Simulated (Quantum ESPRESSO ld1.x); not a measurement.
The numbers below are computed, except where a source is named.
Md, configuration [Rn] 5f13 7s2.

Level of theory: scalar-relativistic Kohn-Sham, LDA (Slater exchange, VWN5 correlation), spin-polarised, spherical densities, point nucleus; open shells are filled with parallel spins first (ld1.x of Quantum ESPRESSO 7.5).

Energy parts (eV):
total: -969728.3
kinetic: 1198789.8
electron-nucleus: -2509790.3
Hartree: 356091.6
exchange-correlation: -14819.4

Orbitals (lengths in bohr, moments of r in powers of bohr):
orbital  occ.  eigenvalue (eV)      <r^2>
1s down     1          -146586  0.0001978
1s up       1          -146586  0.0001978
2s up       1         -28440.7   0.002920
2s down     1         -28440.7   0.002920
2p up       3         -22689.8   0.002776
2p down     3         -22689.8   0.002776
3s up       1         -7384.68    0.01878
3s down     1         -7384.54    0.01878
3p up       3         -5824.22    0.02107
3p down     3         -5824.07    0.02107
3d up       5         -4675.80    0.01771
3d down     5         -4675.68    0.01771
4s up       1         -1976.81    0.08503
4s down     1         -1976.70    0.08503
4p up       3         -1470.00     0.1025
4p down     3         -1469.90     0.1025
4d up       5         -1032.73     0.1107
4d down     5         -1032.62     0.1107
4f up       7         -593.000     0.1041
4f down     7         -592.849     0.1041
5s up       1         -455.796     0.3442
5s down     1         -455.365     0.3440
5p up       3         -292.401     0.4483
5p down     3         -291.875     0.4481
5d up       5         -141.799     0.6044
5d down     5         -141.213     0.6042
6s up       1         -62.5606      1.680
6s down     1         -62.0741      1.685
6p up       3         -25.6693      2.851
6p down     3         -25.3376      2.869
5f up       7          -5.8185      1.489
5f down     6          -5.2813      1.515
7s up       1          -4.3189      15.99
7s down     1          -4.2794      16.13

The highest occupied level is 7s down at -4.279 eV. The density falls to 0.001 e/bohr^3 at r = 4.95 bohr. Spin moment in Bohr magnetons: 1. For comparison, the ionisation energy in NIST's Atomic Spectra Database is 6.6 eV (semi-empirical). In exact Kohn-Sham theory the highest level is minus the ionisation energy, but local and semilocal functionals leave it too shallow, through self-interaction and a potential that decays too fast; potentials with the right tail come closer.

Beside tabulated values, note that scalar-relativistic runs lack spin-orbit coupling.

Time and hardware: the calculation behind this took 1.1 s of wall time on one thread (processor not recorded).
